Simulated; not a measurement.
C6H5CuF3N⁺, that is Cu(py)(CF3) with one electron fewer. The state is a doublet with charge 1. Geometry PBE-D4/def2-SVP; atoms count from 1.

Cartesian coordinates in Å:
```
Cu -0.144 -0.140 -1.860
N 0.004 0.004 0.072
C -1.111 0.081 0.845
C -1.041 0.186 2.236
C 0.219 0.212 2.853
C 1.369 0.133 2.054
C 1.225 0.031 0.669
H -2.083 0.057 0.328
H -1.969 0.246 2.823
H 0.303 0.296 3.947
H 2.376 0.151 2.495
H 2.106 -0.035 0.012
C -0.291 -0.284 -3.814
F -0.378 -1.578 -4.126
F 0.803 0.265 -4.343
F -1.388 0.375 -4.189
```

No other spin state of charge 1 was run.

Q: Estimate the Mulliken populations from the PBE0/def2-TZVP orbitals of the program.

A: 
```json
{"atom": "Cu1", "charge (e)": "0.14", "spin (α − β)": "0.64", "d electrons": "9.73"}
{"atom": "N2", "charge (e)": "-0.02", "spin (α − β)": "-0.04", "d electrons": "–"}
{"atom": "C3", "charge (e)": "0.00", "spin (α − β)": "-0.01", "d electrons": "–"}
{"atom": "C4", "charge (e)": "-0.10", "spin (α − β)": "0.00", "d electrons": "–"}
{"atom": "C5", "charge (e)": "-0.10", "spin (α − β)": "0.00", "d electrons": "–"}
{"atom": "C6", "charge (e)": "-0.10", "spin (α − β)": "0.00", "d electrons": "–"}
{"atom": "C7", "charge (e)": "0.00", "spin (α − β)": "-0.01", "d electrons": "–"}
{"atom": "H8", "charge (e)": "0.18", "spin (α − β)": "0.00", "d electrons": "–"}
{"atom": "H9", "charge (e)": "0.19", "spin (α − β)": "0.00", "d electrons": "–"}
{"atom": "H10", "charge (e)": "0.18", "spin (α − β)": "0.00", "d electrons": "–"}
{"atom": "H11", "charge (e)": "0.19", "spin (α − β)": "0.00", "d electrons": "–"}
{"atom": "H12", "charge (e)": "0.18", "spin (α − β)": "0.00", "d electrons": "–"}
{"atom": "C13", "charge (e)": "0.53", "spin (α − β)": "0.22", "d electrons": "–"}
{"atom": "F14", "charge (e)": "-0.09", "spin (α − β)": "0.06", "d electrons": "–"}
{"atom": "F15", "charge (e)": "-0.09", "spin (α − β)": "0.06", "d electrons": "–"}
{"atom": "F16", "charge (e)": "-0.09", "spin (α − β)": "0.06", "d electrons": "–"}
```
Mulliken values and Mayer orders depend strongly on the basis.

Q: Where does the spin sit?

A: Summed by element: Cu 0.64, N -0.04, C 0.21, H 0.00, F 0.19, of 1 unpaired in all. Largest on single atoms: Cu1 0.64, C13 0.22, F15 0.06.

Q: And the Mayer bond orders between bonded heavy atoms (over 0.3)?

A: Cu1–N2 0.74 (1.94 Å); Cu1–C13 0.70 (1.97 Å); N2–C3 1.30 (1.36 Å); N2–C7 1.30 (1.36 Å); C3–C4 1.48 (1.40 Å); C4–C5 1.45 (1.40 Å); C5–C6 1.45 (1.40 Å); C6–C7 1.48 (1.40 Å); C13–F14 1.17 (1.33 Å); C13–F15 1.16 (1.33 Å); C13–F16 1.16 (1.33 Å).
